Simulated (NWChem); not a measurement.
System: C$_{2}$H$_{4}$N$_{2}$Si; SMILES N(/[SiH3])=C/C#N

Here is an NWChem input.

```
start job
memory heap 200 mb stack 900 mb global 1100 mb
geometry units angstroms noautosym nocenter noautoz
  N      0.777537    -2.356741    -0.745368
  C     -0.033867    -1.628732    -0.351960
  C     -1.059267    -0.719131     0.143120
  N     -0.908375     0.517895     0.340774
  Si     0.493717     1.564238     0.115723
  H     -2.029125    -1.209930     0.344764
  H      0.773080     2.166578     1.448483
  H      0.067313     2.619049    -0.844830
  H      1.706040     0.854406    -0.397421
end
basis spherical
  * library 6-31g*
end
dft
  xc b3lyp
  iterations 150
end
property
  shielding 8 1 2 3 4 5 6 7 9
end
task dft property
```

Coordinates come from a PBE0/def2-SVP optimisation. B3LYP is NWChem's, with the RPA form of VWN correlation.

GIAO values for the isolated, static molecule; σ is the absolute isotropic shielding, δ = σ(reference) − σ with the isolated reference molecule computed at the same levels (13C: tetramethylsilane, 1H: tetramethylsilane, 15N: ammonia, 29Si: tetramethylsilane).

Atoms are numbered as in the input.

**Question.** Predict the main results of this run. (B3LYP/6-31G* (spherical d), GIAO.) Quantities: δ N1 (ppm); δ C2 (ppm); δ C3 (ppm); δ N4 (ppm); δ Si5 (ppm); δ H6 (ppm); δ H7 (rotor mean) (ppm).

**Answer.** 
```json
{
 "δ N1 (ppm)": "268.2",
 "δ C2 (ppm)": "98.1",
 "δ C3 (ppm)": "135.3",
 "δ N4 (ppm)": "392.0",
 "δ Si5 (ppm)": "-26.0",
 "δ H6 (ppm)": "8.02",
 "δ H7 (rotor mean) (ppm)": "5.18"
}
```
